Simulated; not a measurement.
Exchange energies: the exact (Fock) value of the Kohn-Sham orbitals and density-functional approximations, in hartree. Species: Tc [Kr] 4d5 5s2; He+ 1s1; C2+ [He] 2s2; Fr+ [Rn]; Fm72+ [Ar] 3d10. Calculated with a radial shooting solver on a logarithmic mesh with Libxc functionals: non-relativistic Kohn-Sham, PBE, spin-polarised, spherical densities, point nucleus. Every spin shell is full or empty, so the densities are truly spherical. Functionals are evaluated on that one density, not self-consistently.

functional,Tc,He+,C2+,Fr+,Fm72+
exact,-124.292,-0.618988,-4.30517,-394.255,-308.609
LDA,-117.90,-0.53152,-3.7527,-379.64,-292.20
PBEsol,-121.35,-0.58081,-4.0784,-387.23,-300.62
revPBE,-123.99,-0.61646,-4.3171,-393.06,-306.97
PW91,-124.32,-0.60925,-4.2786,-394.25,-307.52
PW86,-124.21,-0.61830,-4.3371,-392.44,-306.81
OPTX,-125.63,-0.61627,-4.3055,-401.90,-312.24
WC,-123.18,-0.59511,-4.1754,-391.72,-304.84
B86b,-124.35,-0.61327,-4.3015,-394.05,-307.60
APBE,-124.77,-0.61699,-4.3320,-394.98,-308.52
TPSS,-124.05,-0.61969,-4.3270,-392.33,-306.74
Tao-Mo,-123.38,-0.61993,-4.3340,-390.82,-305.16
TASK,-121.39,-0.61966,-4.1886,-387.21,-303.03
MVS,-124.36,-0.61975,-4.2821,-394.39,-308.28

Timing: 5 timed runs behind this took 0.1 to 0.44 s of wall time each (median 0.19 s), on one thread (processor not recorded).
